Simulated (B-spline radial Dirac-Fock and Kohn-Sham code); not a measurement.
The computed values come from a radial finite-basis atomic code: Dirac-Fock ΔSCF + Breit + QED. Free neutral atoms.

Q: Order these X-ray lines by photon energy, lowest first.
A. Ce Lγ1
B. Fr Lβ15
C. Dy Lγ5
D. Po Lβ4
E. Mn Kα2
F. Au Lγ5

A: E (5886.5 eV), A (6052.6 eV), C (8159.3 eV), F (12965.9 eV), D (13084.6 eV), B (14422.0 eV).
